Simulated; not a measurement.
Results at the PBE0-D4/def2-TZVP geometry: HOMO–LUMO gap (PBE/def2-TZVPP) 4.67 eV; size of the dipole moment (ωB97M-V/def2-TZVPP) 1.85 D; HOMO energy (B3LYP/def2-TZVPP) -7.31 eV.

Problem. Which molecule gave them?
A. `FC1O[SiH2]S[SiH2]1`
B. `[CH3][Ge][O][SiH3]`
C. `[OH][GeH]1[CH2][SiH2]1`
D. `[GeH3][SiH]1CO1`

Solution. D. The others give `FC1O[SiH2]S[SiH2]1`: 5.07, 1.26, -7.44; `[CH3][Ge][O][SiH3]`: 2.52, 1.18, -6.38; `[OH][GeH]1[CH2][SiH2]1`: 4.15, 1.32, -6.38.

B3LYP here is the variant with VWN-RPA as its local correlation; programs differ in this.

Wall-clock time of a run on species here: PBE0-D4/def2-TZVP vibrational analysis, 7.9 min. It ran on 2 threads (processor not recorded). Development build of the program.
